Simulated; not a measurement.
Harmonic frequencies (cm⁻¹) at PBE0-D4/def2-TZVP from the program: 62, 109, 153, 181, 257, 422, 515, 596, 681, 745, 771, 873, 928, 941, 947, 950, 1025, 1079, 1140, 1181, 1253, 1294, 1338, 1379, 1447, 1468, 1476, 2212, 2217, 2225, 3032, 3043, 3075, 3091, 3100, 3150.

Each molecule was computed in one conformer, which needn't be the lowest.

Which molecule is it?
A. `C[Si](C)(C)Cl`
B. `CC(C)[SiH2]Cl`
C. `CCC([SiH3])Cl`
D. `[SiH3]CCCCl`

D.

Wall-clock times of runs on species here: PBE0-D4/def2-TZVP vibrational analysis (4 runs), 3.6 to 4.7 min each. They ran on 4 threads of various AMD EPYC, Arm Neoverse and Intel Xeon processors. Shared hosts; development build.
